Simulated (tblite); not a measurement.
Parent: `[CH:1]#[C:2][C:3](=[CH2:4])[C:5](=[CH2:6])[F:7]` with C2–C3–C5–C6 0°, C6H5F.

Structures optimised with GFN2-xTB, isolated species. One conformer each, not checked by frequencies here.

```
coordinate of the parent    value
                   C1≡C2  1.200 Å
                   C2–C3  1.420 Å
                   C3=C4  1.338 Å
                   C3–C5  1.462 Å
                   C5=C6  1.326 Å
                   C5–F7  1.354 Å
                C1–C2–C3   178.6°
                C2–C3–C4   121.2°
                C2–C3–C5   116.3°
                C4–C3–C5   122.5°
                C3–C5–C6   126.8°
                C3–C5–F7   114.2°
                C6–C5–F7   119.0°
```

Question: How does the shared frame change in `[CH2:1]=[C:2]([F:3])[C:4](=[CH2:5])[C:6]#[C:7][CH:8]([CH3:9])[CH3:10]` with C1–C2–C4–C5 180°, C9H11F? Atoms pair as C1 = C7, C2 = C6, C3 = C4, C4 = C5, C5 = C2, C6 = C1, F7 = F3 (parent first).

Answer: 
```json
{"parent": "C1≡C2", "relative": "C7≡C6", "value in the relative": "1.203 Å", "change": "+0.003"}
{"parent": "C2–C3", "relative": "C6–C4", "value in the relative": "1.419 Å", "change": "-0.001"}
{"parent": "C3=C4", "relative": "C4=C5", "value in the relative": "1.338 Å", "change": "0.000"}
{"parent": "C3–C5", "relative": "C4–C2", "value in the relative": "1.462 Å", "change": "0.000"}
{"parent": "C5=C6", "relative": "C2=C1", "value in the relative": "1.326 Å", "change": "0.000"}
{"parent": "C5–F7", "relative": "C2–F3", "value in the relative": "1.355 Å", "change": "+0.001"}
{"parent": "C1–C2–C3", "relative": "C7–C6–C4", "value in the relative": "178.5°", "change": "-0.1"}
{"parent": "C2–C3–C4", "relative": "C6–C4–C5", "value in the relative": "121.5°", "change": "+0.3"}
{"parent": "C2–C3–C5", "relative": "C6–C4–C2", "value in the relative": "116.1°", "change": "-0.2"}
{"parent": "C4–C3–C5", "relative": "C5–C4–C2", "value in the relative": "122.4°", "change": "-0.1"}
{"parent": "C3–C5–C6", "relative": "C4–C2–C1", "value in the relative": "126.8°", "change": "0.0"}
{"parent": "C3–C5–F7", "relative": "C4–C2–F3", "value in the relative": "114.3°", "change": "+0.1"}
{"parent": "C6–C5–F7", "relative": "C1–C2–F3", "value in the relative": "118.9°", "change": "-0.1"}
```

No shared bond changes by more than 0.004 Å. Bonds of the relative outside the shared frame: C7–C8 1.451, C8–C9 1.531, C8–C10 1.531 Å. Point group Cs → C1.

Question: How does the shared frame change in `[CH2:1]=[C:2]([F:3])[C:4](=[CH2:5])[C:6]#[C:7][CH2:8][F:9]` with C1–C2–C4–C5 180°, C7H6F2? Atoms pair as C1 = C7, C2 = C6, C3 = C4, C4 = C5, C5 = C2, C6 = C1, F7 = F3 (parent first).

Answer: 
| parent | relative | value in the relative | change |
| --- | --- | --- | --- |
| C1≡C2 | C7≡C6 | 1.203 Å | +0.003 |
| C2–C3 | C6–C4 | 1.418 Å | -0.002 |
| C3=C4 | C4=C5 | 1.338 Å | 0.000 |
| C3–C5 | C4–C2 | 1.463 Å | +0.001 |
| C5=C6 | C2=C1 | 1.326 Å | 0.000 |
| C5–F7 | C2–F3 | 1.354 Å | 0.000 |
| C1–C2–C3 | C7–C6–C4 | 176.7° | -1.9 |
| C2–C3–C4 | C6–C4–C5 | 121.3° | +0.1 |
| C2–C3–C5 | C6–C4–C2 | 115.9° | -0.4 |
| C4–C3–C5 | C5–C4–C2 | 122.8° | +0.3 |
| C3–C5–C6 | C4–C2–C1 | 126.6° | -0.2 |
| C3–C5–F7 | C4–C2–F3 | 114.1° | -0.1 |
| C6–C5–F7 | C1–C2–F3 | 119.3° | +0.3 |

No shared bond changes by more than 0.004 Å. Bonds of the relative outside the shared frame: C7–C8 1.447, C8–F9 1.378 Å. Point group Cs → Cs.

Question: How does the shared frame change in `[CH2:1]=[C:2]([F:3])[C:4](=[CH2:5])[C:6]#[C:7][CH2:8][SiH3:9]` with C1–C2–C4–C5 -178°, C7H9FSi? Atoms pair as C1 = C7, C2 = C6, C3 = C4, C4 = C5, C5 = C2, C6 = C1, F7 = F3 (parent first).

Answer: 
```tsv
parent	relative	value in the relative	change
C1≡C2	C7≡C6	1.204 Å	+0.004
C2–C3	C6–C4	1.419 Å	-0.001
C3=C4	C4=C5	1.339 Å	+0.001
C3–C5	C4–C2	1.463 Å	+0.001
C5=C6	C2=C1	1.326 Å	0.000
C5–F7	C2–F3	1.355 Å	+0.001
C1–C2–C3	C7–C6–C4	178.7°	+0.1
C2–C3–C4	C6–C4–C5	122.0°	+0.8
C2–C3–C5	C6–C4–C2	115.9°	-0.4
C4–C3–C5	C5–C4–C2	122.2°	-0.3
C3–C5–C6	C4–C2–C1	126.6°	-0.2
C3–C5–F7	C4–C2–F3	114.4°	+0.2
C6–C5–F7	C1–C2–F3	119.0°	0.0
```

Of the parent's bonds, C1–C2 changes most (+0.004 Å). Bonds of the relative outside the shared frame: C7–C8 1.438, C8–Si9 1.915 Å. Point group Cs → C1.

These are computed values.

Timing: 4 timed runs behind this (GFN2-xTB geometry optimisation; inputs of 12 to 21 atoms) took 0.17 to 0.55 s of wall time each, on one thread of Arm Neoverse V1. The hosts were shared with other jobs.
